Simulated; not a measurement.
Gas-phase electronic energies from the program, PBE0-D4/def2-TZVP geometries. CBS: def2 TZ/QZ extrapolation, frozen cores. Functionals use def2-TZVPP. Each species was taken in one conformer, which may not be the lowest.

`CB(N)O` + H₂ → `NBO` + CH₄  (hydrogenolysis of a B–C bond)

| level | ΔE (kJ/mol) | difference from CCSD(T)/CBS |
| --- | --- | --- |
| BLYP-D4 | -27.1 | -2.2 |
| r2SCAN-D4 | -23.7 | 1.2 |
| ωB97M-V | -25.6 | -0.7 |
| BLYP | -36.8 | -11.9 |
| PBE0 | -29.4 | -4.5 |
| LC-ωPBE | -29.0 | -4.1 |
| MP2/def2-SVP | -29.2 | -4.3 |
| HF/def2-QZVPP | -45.6 | -20.7 |
| MP2/def2-QZVPP | -22.9 | 2.0 |
| CCSD(T)/def2-QZVPP | -25.6 | -0.7 |
| HF/CBS(def2) | -45.6 | -20.7 |
| CCSD/cc-pV(D+d)Z | -33.7 | -8.8 |
| MP2/cc-pV(T+d)Z | -23.6 | 1.3 |
| CCSD/cc-pV(Q+d)Z | -29.0 | -4.1 |
| HF/CBS(cc) | -45.5 | -20.6 |
| CCSD/CBS(cc) | -28.5 | -3.6 |
| CCSD(T)/CBS | -24.9 | 0 |

Largest T1 diagnostic among the species: 0.012.

In def2-TZVPP, CCSD(T) changes the Hartree–Fock value by +19.0 kJ/mol (the triples alone add +3.2 kJ/mol) and MP2 changes it by +21.9 kJ/mol. Leaving LDA and LC-ωPBE aside and taking each functional with its dispersion term where it has one, the values, not all of them listed here, spread over 12.5 kJ/mol, from BHLYP-D4 to revPBE-D4. LDA lies +9.0 kJ/mol from PBE without D4.

CCSD(T)/CBS has its own doubt, a few kJ/mol and more with outer-core shells, so smaller differences from it don't rank the levels.

Wall times of runs on species here (2 to 10 atoms): BLYP-D4/def2-TZVPP single point (4 runs), 0.1 to 1.8 s each; PBE0-D4/def2-TZVP vibrational analysis (4 runs), 0.15 s to 2.7 min each. They ran on 2 threads (processor not recorded). The program was a development build.
